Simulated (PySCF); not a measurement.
Excitations are Tamm–Dancoff values on a coarser integration grid. The basis has no diffuse functions, so Rydberg states are missing or too high.

Cartesian coordinates (Å):
```xyz
10

O     -1.4155     0.7485    -0.7716
C     -1.2004    -0.2482     0.1933
O      0.0500    -0.1273     0.8267
Si     1.4893    -0.1327     0.0033
H     -1.4709     1.6027    -0.3263
H     -1.9527    -0.2143     0.9856
H     -1.2690    -1.1952    -0.3480
H      1.7827     1.1813    -0.6123
H      1.4623    -1.1699    -1.0572
H      2.5242    -0.4449     1.0099
```
Charge 0, multiplicity 1.

Q: What LUMO, total energy, S1–T1 gap (TDA), T1 excitation (TDA), HOMO–LUMO gap, dipole moment, S1 excitation (TDA) and S1 oscillator strength does PBE-D3(BJ)/def2-TZVP // B3LYP-D3(BJ)/def2-TZVP in PySCF give?

A: 
```yaml
LUMO: -0.48 eV
total_energy: -13099.61 eV
S1–T1 gap (TDA): 0.26 eV
T1 excitation (TDA): 6.21 eV
HOMO–LUMO gap: 6.35 eV
dipole_moment: 0.94 D
S1 excitation (TDA): 6.47 eV
S1 oscillator strength: 0.026
```
